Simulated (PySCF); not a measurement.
Isomers of C7H15NO2, one GFN2-xTB conformer each. Single-point energies are computed at PBE0/pcSseg-1 (PySCF, gas phase, no added dispersion term), electronic only.

```csv
SMILES,GFN2-xTB relative energy (kcal/mol)
CNC(=O)CCOC(C)C,1.2
CNC(=O)[C@H](C)OC(C)C,0.0
CCC[C@](C)(OC)C(N)=O,4.5
```

Conformers: `[CH3:1][NH:2][C:3](=[O:4])[CH2:5][CH2:6][O:7][CH:8]([CH3:9])[CH3:10]` with C1–N2–C3–O4 -2°, N2–C3–C5–C6 -50°, C3–C5–C6–O7 74°, C5–C6–O7–C8 179°, C6–O7–C8–C9 -158°; `[CH3:1][NH:2][C:3](=[O:4])[C@H:5]([CH3:6])[O:7][CH:8]([CH3:9])[CH3:10]` with C1–N2–C3–O4 -1°, N2–C3–C5–C6 89°, C3–C5–O7–C8 -79°, C5–O7–C8–C9 154°; `[CH3:1][CH2:2][CH2:3][C@:4]([CH3:5])([O:6][CH3:7])[C:8]([NH2:9])=[O:10]` with C1–C2–C3–C4 -176°, C2–C3–C4–C5 177°, C3–C4–O6–C7 168°, C3–C4–C8–N9 95°, C4–C8–N9–H -4° and -176°.

**Question.** What does PBE0/pcSseg-1 give for the same structures?

**Answer.** 
```
               SMILES  PBE0/pcSseg-1 E (Eh)  PBE0/pcSseg-1 (kcal/mol)  GFN2-xTB (kcal/mol)  point group
CNC(=O)[C@H](C)OC(C)C            -480.38483                       0.0                  0.0           C1
      CNC(=O)CCOC(C)C            -480.38239                       1.5                  1.2           C1
 CCC[C@](C)(OC)C(N)=O            -480.38218                       1.7                  4.5           C1
```

Both levels put the same isomer lowest; measured from each level's own lowest isomer, the values differ by up to 2.8 kcal/mol (CCC[C@](C)(OC)C(N)=O: 4.5 against 1.7). Neighbours under 2.5 kcal/mol apart (CNC(=O)[C@H](C)OC(C)C and CNC(=O)CCOC(C)C; CNC(=O)CCOC(C)C and CCC[C@](C)(OC)C(N)=O) can change places with a better method, another conformer or zero-point energy.

**Question.** Which frontier levels, dipoles and rotational constants go with these structures?

**Answer.** 
```csv
SMILES,"HOMO (eV, PBE0/pcSseg-1)",LUMO (eV),dipole (D),"A, B, C (MHz)"
CNC(=O)[C@H](C)OC(C)C,-6.88,0.88,3.02,"1740, 888.2, 724.4"
CNC(=O)CCOC(C)C,-6.95,0.97,4.66,"2151, 699.7, 607.3"
CCC[C@](C)(OC)C(N)=O,-6.92,0.82,2.88,"1585, 977.6, 872.0"
```

Time and hardware: 3 timed runs behind this (PBE0/pcSseg-1 NMR shielding; inputs of 25 atoms) took 46 to 62 s of wall time each, on one thread of Arm Neoverse V1 (where recorded). Some hosts were shared with other jobs.
